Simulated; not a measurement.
A set of 12 reactions (hydrogenolysis), with CCSD(T)/CBS values in kJ/mol:

```tsv
reaction	ΔE
`OCN[SiH2]O` + H₂ → `OCN[SiH3]` + H₂O	89.8
`NC[SiH2][SiH2]Cl` + H₂ → `NC[SiH3]` + `[SiH3]Cl`	-18.3
`C[SiH](O)[GeH2][OH]` + H₂ → `C[SiH2][GeH2][OH]` + H₂O	63.2
`[F][In]([O][SiH3])[O][SiH3]` + H₂ → `[SiH3][O][InH][O][SiH3]` + H–F	9.5
`CO[Si](C)(N)O` + H₂ → `CO[SiH](C)N` + H₂O	97.3
`CB[SiH2]SC` + H₂ → `CS[SiH3]` + `BC`	-31.2
`O=C1C[SiH]1[SiH2]O` + H₂ → `O=C1C[SiH2]1` + `O[SiH3]`	-11.9
`NC[SiH](Cl)Cl` + H₂ → `C[SiH](Cl)Cl` + NH₃	-118.3
`C[O][Ge]([CH3])([NH2])[Cl]` + H₂ → `[CH3][GeH]([NH2])[Cl]` + CH₃OH	28.6
`CBBN` + H₂ → `BBN` + CH₄	-21.4
`CS(=O)(=O)Cc1ccccc1` + H₂ → `CS(C)(=O)=O` + `c1ccccc1`	-43.1
`CC[CH2][ZnH]` + H₂ → `[CH3][ZnH]` + `CC`	-76.1
```

Calculated with an electronic-structure code (gas phase, PBE0-D4/def2-TZVP geometries, no zero-point term in ΔE). CBS: MP2 limit from def2 TZ/QZ plus the TZ coupled-cluster correction, frozen cores. This one scheme is used for every species. DFT in def2-TZVPP. Elements past krypton have def2 core potentials. For Ge, In outer-core shells are correlated without core-valence functions, which leaves a few kJ/mol of doubt a bond. Scalar relativity is left out up to krypton. Each species was taken in one conformer, which may not be the lowest.

Problem. Give the mean, mean absolute and largest difference (level minus CCSD(T)/CBS, kJ/mol) for: r2SCAN-D4, PBE0-D4, ωB97X-V, ωB97M-V, B2PLYP, PBE, r2SCAN, PBE0, HF/def2-TZVPP, CCSD(T)/def2-TZVPP, MP2/def2-QZVPP, SCS-MP2/def2-QZVPP, MP2/CBS(def2), CCSD/CBS(def2). (Best estimate.)

Solution. The calculation gave: 
```tsv
level	mean	mean absolute	largest
r2SCAN-D4	4.0	4.4	8.1
PBE0-D4	-0.5	5.5	-9.8
ωB97X-V	-0.8	2.1	3.9
ωB97M-V	-1.1	3.2	-5.5
B2PLYP	-4.7	5.4	-11.7
PBE	-2.3	7.2	-13.3
r2SCAN	2.0	3.7	6.4
PBE0	-6.3	6.9	-15.9
HF/def2-TZVPP	-21.1	21.1	-40.2
CCSD(T)/def2-TZVPP	-1.2	2.0	-5.6
MP2/def2-QZVPP	3.4	3.8	10.3
SCS-MP2/def2-QZVPP	-1.3	3.8	-8.9
MP2/CBS(def2)	3.9	3.9	9.9
CCSD/CBS(def2)	-4.7	4.7	-8.9
```

The largest T1 diagnostic in the set is 0.017, for `O=C1C[SiH2]1` (customary mark 0.02).

CCSD(T)/CBS is a level of theory with its own doubt, and the functionals carry their triple-zeta basis error, so these figures describe this set and don't rank the functionals.

Wall times of runs on species here (2 to 21 atoms): PBE0-D4/def2-TZVPP single point (35 runs), 0.05 to 13 s each on 2 to 4 threads, plus one NVIDIA H100 GPU for 6 of the runs; CCSD(T)/def2-QZVPP single point (9 runs), 0.15 s to 4.8 min each on 2 threads, plus one NVIDIA H100 GPU for one of the runs; CCSD(T)/def2-TZVPP single point (33 runs), 0.1 s to 7.3 min each on 2 to 4 threads, plus one NVIDIA H100 GPU for 7 of the runs; PBE0-D4/def2-TZVP vibrational analysis (24 runs), 0.15 s to 8 min each on 2 to 4 threads, plus one NVIDIA H100 GPU for one of the runs. They ran on various AMD EPYC, Arm Neoverse and Intel Xeon processors (where recorded). Some hosts and some GPUs were shared with other jobs. The program was a development build.
